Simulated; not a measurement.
Polarisabilities and homonuclear dispersion coefficients (atomic units). Method: scalar-relativistic Kohn-Sham, LDA (Slater exchange, VWN5 correlation), spin-polarised, spherical densities, finite nucleus; open shells are filled with parallel spins first (spin-orbit coupling, left out, can overturn this in heavy ions); Fermi nuclear charge, rms radius of each element as measured or else 0.836 A^(1/3) + 0.57 fm; computed with a radial shooting solver on a logarithmic mesh with Libxc functionals. Response by self-consistent Sternheimer equations with the Hartree and adiabatic LDA kernel, the relativistic mass of each level held fixed and spin-orbit coupling left out. For heavy and open-shell atoms this level of theory can miss by tens of per cent. "Uncoupled" leaves out the induced potential. Quadrupole and octupole values are given only where no p, d or f shell is open.

| species | configuration | alpha1 (bohr^3) | alpha1, uncoupled | alpha2 (bohr^5) | alpha3 (bohr^7) | C6 | C8 | recommended alpha1 |
|---|---|---|---|---|---|---|---|---|
| Am2+ | [Rn] 5f7 | 14.16 | 36.12 | - | - | - | - | - |
| Mg | [Ne] 3s2 | 70.99 | 121.3 | 862.8 | 16580 | 618.1 | 43330 | 71.2 +/- 0.4 |
| Db | [Rn] 5f14 6d3 7s2 | 75.73 | 155.4 | - | - | 969.2 | - | 42 +/- 4 |
| Al2+ | [Ne] 3s1 | 12.48 | 14.72 | 37.08 | 213.2 | 32.17 | 632.0 | - |
| Te2+ | [Kr] 4d10 5s2 5p2 | 14.54 | 24.58 | - | - | 97.28 | - | - |
| Ni2+ | [Ar] 3d8 | 3.519 | 4.438 | - | - | 9.932 | - | - |
| Pd+ | [Kr] 4d9 | 12.31 | 19.30 | - | - | 75.81 | - | - |
| Pu+ | [Rn] 5f6 7s1 | 60.35 | 123.8 | - | - | - | - | - |

Recommended values: Schwerdtfeger and Nagle, table of static dipole polarisabilities (2023 update), measured or computed.

Timing: 8 timed runs behind this took 0.28 to 2.2 s of wall time each (median 1 s), on one thread (processor not recorded).
